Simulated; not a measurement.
Reactions of C$_{3}$H$_{9}$GaS$_{2}$, SMILES `C[CH](C)[Ga]([SH])[SH]`.

Calculated with an electronic-structure code (gas phase, PBE0-D4/def2-TZVP geometries, no zero-point term in ΔE). CCSD(T)/CBS adds triple-zeta CCSD(T) − MP2 to the extrapolated MP2 energy (def2 sets, frozen cores). This one scheme is used for every species. DFT in def2-TZVPP. Elements past krypton have def2 core potentials. For Br, Ga, Ge, In outer-core shells are correlated without core-valence functions, which leaves a few kJ/mol of doubt a bond. Scalar relativity is left out up to krypton. One conformer a species, not always the lowest.

```
                                                                                                       reaction  ωB97M-V (kJ/mol)  B2PLYP (kJ/mol)  HF/CBS(def2) (kJ/mol)  CCSD(T)/CBS(def2) (kJ/mol)
                            `C[CH](C)[Ga]([SH])[SH]` + `[F][Ge][SH]` → `[SH][Ga]([SH])[SH]` + `C[CH](C)[Ge][F]`                25               27                     14                          26
`C[CH](C)[Ga]([SH])[SH]` + `C[CH](C)[Ga]([F])[CH](C)C` → `[F][Ga]([SH])[SH]` + `C[CH](C)[Ga]([CH](C)C)[CH](C)C`                46               49                     48                          50
                                                 `C[CH](C)[Ga]([SH])[SH]` + H–F → `[F][Ga]([SH])[SH]` + propane              -103             -113                   -142                         -88
                                     `C[CH](C)[Ga]([SH])[SH]` + `F[Si]Br` → `[SH][Ga]([SH])[Br]` + `CC(C)[Si]F`                15               14                     -7                          19
                        `C[CH](C)[Ga]([SH])[SH]` + `[NH2][Zn][OH]` → `C[CH](C)[Ga]([OH])[SH]` + `[NH2][Zn][SH]`               -25              -23                    -35                         -22
                 `C[CH](C)[Ga]([SH])[SH]` + `[NH2][In]([Cl])[Cl]` → `CC(C)[NH][In]([Cl])[Cl]` + `[SH][GaH][SH]`                40               43                     35                          45
                                              `C[CH](C)[Ga]([SH])[SH]` + propane → `[SH][GaH][SH]` + `CCCC(C)C`                18               24                     13                          25
                      `C[CH](C)[Ga]([SH])[SH]` + `CC(C)[O][AlH2]` → `CC(C)[O][Ga]([SH])[CH](C)C` + `[AlH2][SH]`                56               56                     61                          54
                     `C[CH](C)[Ga]([SH])[SH]` + `[NH2][Al]([F])[F]` → `CC(C)[NH][Al]([F])[F]` + `[SH][GaH][SH]`                45               48                     34                          56
                                           `C[CH](C)[Ga]([SH])[SH]` + `CBOC` → `C[O][Ga]([SH])[SH]` + `CBC(C)C`                90               89                     77                          93
```

Largest T1 diagnostic: 0.017, for `[NH2][Zn][OH]`.

Wall times of runs on species here (2 to 31 atoms): PBE0-D4/def2-TZVPP single point (27 runs), 0.15 to 16 s each on 2 to 11 threads, plus one NVIDIA H100 GPU for 8 of the runs; wB97M-V/def2-TZVPP single point (27 runs), 0.55 to 35 s each on 2 to 11 threads, plus one NVIDIA H100 GPU for 8 of the runs; CCSD(T)/def2-TZVPP single point (25 runs), 0.25 s to 5.2 min each on 2 to 11 threads, plus one NVIDIA H100 GPU for 12 of the runs; PBE0-D4/def2-TZVP vibrational analysis (19 runs), 1.2 s to 4.8 min each on 2 to 4 threads, plus one NVIDIA H100 GPU for 3 of the runs. They ran on various AMD EPYC, Arm Neoverse and Intel Xeon processors (where recorded). Some hosts and some GPUs were shared with other jobs. The program was a development build.
